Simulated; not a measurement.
`C[Si](N)([SiH3])Cl` + HCl → `C[Si]([SiH3])(Cl)Cl` + NH₃ at 500 K and 1 bar (ligand exchange at the Si–N bond).

Computed with an electronic-structure code on PBE0-D4/def2-TZVP structures; ΔE is electronic, products minus reactants. CCSD(T)/CBS is the MP2 limit (def2-TZVPP, def2-QZVPP) plus CCSD(T) − MP2 in def2-TZVPP, frozen cores. This one scheme is used for every species. Each species was taken in one conformer, which may not be the lowest.

| species | CCSD(T)/CBS energy (Eh) | H − E (kJ/mol) | S (J/(mol·K)) |
| --- | --- | --- | --- |
| `C[Si](N)([SiH3])Cl` | -1135.60557 | 297.9 | 478.2 |
| HCl | -460.38127 | 32.5 | 201.9 |
| `C[Si]([SiH3])(Cl)Cl` | -1539.49431 | 228.6 | 468.4 |
| NH₃ | -56.50880 | 108.2 | 211.8 |

H − E and S are ideal-gas, rigid-rotor, harmonic terms from PBE0-D4/def2-TZVP, for one conformer and one mirror image of each species. 1 Eh = 2625.50 kJ/mol, R = 8.31446 J/(mol·K).

Q: By hand: ΔE, ΔH, ΔS and ΔG.

A: ΔE = (-1539.49431) + (-56.50880) − (-1135.60557) − (-460.38127) = -0.01627 Eh = -42.7 kJ/mol. Δ(H − E) = 228.6 + 108.2 − 297.9 − 32.5 = 6.4, so ΔH = -36.3 kJ/mol. ΔS = 468.4 + 211.8 − 478.2 − 201.9 = 0.1 J/(mol·K). ΔG = -36.3 − 500 × (0.1)/1000 = -36.3 kJ/mol.

Q: By hand: the equilibrium constant, and the temperature at which ΔG would vanish if ΔH and ΔS stayed fixed.

A: log₁₀ K = −ΔG/(RT ln 10) = 3.8. ΔH and −TΔS have one sign here, so there is no such temperature. One of them is within its doubt of zero, so this could turn.

The number of gas molecules stays the same, so ΔS is small and ΔH decides. A doubt of 5 kJ/mol in ΔE shifts log₁₀ K by 0.5 here. Other conformers and mirror images would add mixing entropy, several J/(mol·K) or more a flexible species. These are equilibria of isolated gas molecules and say nothing of rates. Largest T1 diagnostic: 0.011 (customary marks: 0.02 for closed shells, 0.045 for open ones).

Wall-clock times of runs on species here (2 to 13 atoms): PBE0-D4/def2-TZVPP single point (4 runs), 0.2 to 4.7 s each on 2 to 4 threads; PBE0-D4/def2-TZVP relaxation (4 runs), 0.65 to 36 s each on 2 to 4 threads; MP2/def2-QZVPP single point (2 runs), 23 to 28 s each on 4 threads; PBE0-D4/def2-TZVP vibrational analysis (4 runs), 1.5 s to 3.2 min each on 2 to 4 threads. They ran on AMD EPYC 7R13 or Intel Xeon Platinum 8488C (where recorded). Some hosts were shared, and the program was a development build.
